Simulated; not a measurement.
Fr LXXIII, 15 electrons, occupied as [Ne] 3s2 3p3. All-electron calculation, non-relativistic Kohn-Sham, TPSS, spin-polarised, spherical densities, point nucleus; open shells are filled with parallel spins first (spin-orbit coupling, left out, can overturn this in heavy ions); meta-GGA in the generalised Kohn-Sham scheme; relativity is left out, which matters for an element this heavy. Program: a radial shooting solver on a logarithmic mesh with Libxc functionals.

Radial electron density D(r) = 4 pi r^2 rho(r):

```
   r/bohr * D(r) (the largest magnitude, 137, reaches the edge; | marks zero)
 0.001237 |  *
 0.001373 |   *
 0.001535 |   *
 0.001717 |    *
 0.001905 |     *
 0.002131 |       *
 0.002365 |        *
 0.002645 |          *
 0.002935 |           *
 0.003283 |              *
 0.003642 |                *
 0.004074 |                   *
 0.004557 |                      *
 0.005056 |                         *
 0.005656 |                            *
 0.006275 |                               *
 0.007019 |                                  *
 0.007788 |                                     *
 0.008711 |                                        *
 0.009666 |                                          *
  0.01081 |                                           *
  0.01209 |                                            *
  0.01342 |                                            *
  0.01501 |                                           *
  0.01665 |                                          *
  0.01863 |                                        *
  0.02067 |                                       *
  0.02312 |                                      *
  0.02565 |                                       *
  0.02869 |                                        *
  0.03209 |                                           *
  0.03561 |                                              *
  0.03983 |                                                  *
   0.0442 |                                                     *
  0.04943 |                                                      *
  0.05485 |                                                     *
  0.06135 |                                                 *
  0.06808 |                                          *
  0.07614 |                                  *
  0.08517 |                           *
   0.0945 |                     *
   0.1057 |                 *
   0.1173 |                *
   0.1312 |                *
   0.1456 |                 *
   0.1628 |                *
   0.1807 |             *
   0.2021 |          *
    0.226 |      *
   0.2508 |   *
   0.2805 | *
   0.3113 |*
   0.3482 *
   0.3863 *
   0.4321 *
   0.4794 *
   0.5363 *
```

D(r) has 3 maxima, at r = 0.0127, 0.0494, 0.142 bohr, and minima at 0.0237, 0.120 bohr, inside which lie 2.02, 10.64 electrons.

The calculation behind this took 0.09 s of wall time on one thread (processor not recorded).
